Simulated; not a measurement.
Consider the cleavage of the B–Si bond: `FB[SiH]1C[SiH2]1` + dimethylamine → `CN(C)BF` + `C1[SiH2][SiH2]1`.

Computed with an electronic-structure code on PBE0-D4/def2-TZVP structures; ΔE is electronic, products minus reactants. CCSD(T)/CBS adds triple-zeta CCSD(T) − MP2 to the extrapolated MP2 energy (def2 sets, frozen cores). Functionals use def2-TZVPP. B3LYP here is the variant with VWN-RPA as its local correlation; programs differ in this. HSE06 is defined as in plane-wave codes. Each species was taken in one conformer, which may not be the lowest.

```
          level  ΔE (kJ/mol)  difference from CCSD(T)/CBS
    LDA (SPW92)       -161.3                         -3.2
      revPBE-D4       -142.2                         15.9
      r2SCAN-D4       -153.7                          4.4
        PBE0-D4       -151.0                          7.1
       HSE06-D4       -150.6                          7.5
   CAM-B3LYP-D4       -165.8                         -7.7
        ωB97M-V       -161.8                         -3.7
         revPBE       -136.6                         21.5
         r2SCAN       -153.6                          4.5
          B3LYP       -156.4                          1.7
          HSE06       -150.4                          7.7
  CCSD/def2-SVP       -172.1                        -14.0
CCSD/def2-TZVPP       -160.9                         -2.8
  HF/def2-QZVPP       -167.7                         -9.6
  MP2/CBS(def2)       -163.2                         -5.1
 CCSD/CBS(def2)       -160.1                         -2.0
    CCSD(T)/CBS       -158.1                            0
```

(1) What do rigid-rotor, harmonic-oscillator terms from PBE0-D4/def2-TZVP frequencies (298.15 K, 1 bar) make of the CCSD(T)/CBS value? (An estimate is asked.)

Largest T1 diagnostic among the species: 0.015.

Results:

(1) Computed: ΔZPE = -3.2 kJ/mol, ΔH = -163.2 kJ/mol, ΔS = -24 J/(mol·K), ΔG = -156.2 kJ/mol.

From PBE to PBE0 (25 % exact exchange), in def2-TZVPP and without D4, ΔE moves by −7.3 kJ/mol. Leaving LDA and LC-ωPBE aside and taking each functional with its dispersion term where it has one, the values spread over 23.6 kJ/mol, from CAM-B3LYP-D4 to revPBE-D4. LDA lies −17.9 kJ/mol from PBE without D4. In def2-TZVPP, CCSD(T) changes the Hartree–Fock value by +8.7 kJ/mol (the triples alone add +2.0 kJ/mol) and MP2 changes it by +3.6 kJ/mol.

CCSD(T)/CBS has its own doubt, a few kJ/mol and more with outer-core shells, so smaller differences from it don't rank the levels.

Wall times of runs on species here (9 to 12 atoms): revPBE-D4/def2-TZVPP single point (4 runs), 1.2 to 2 s each; CCSD(T)/def2-SVP single point (4 runs), 1.4 to 4 s each; CAM-B3LYP-D4/def2-TZVPP single point (4 runs), 1.8 to 3.5 s each; B97M-V/def2-TZVPP single point (4 runs), 3.8 to 10 s each; PBE0-D4/def2-TZVP relaxation (4 runs), 10 to 45 s each; PBE0-D4/def2-TZVP vibrational analysis (4 runs), 67 s to 2.2 min each. They ran on 2 to 4 threads of various AMD EPYC, Arm Neoverse and Intel Xeon processors (where recorded). Some hosts were shared, so the times are rough. The program was a development build.
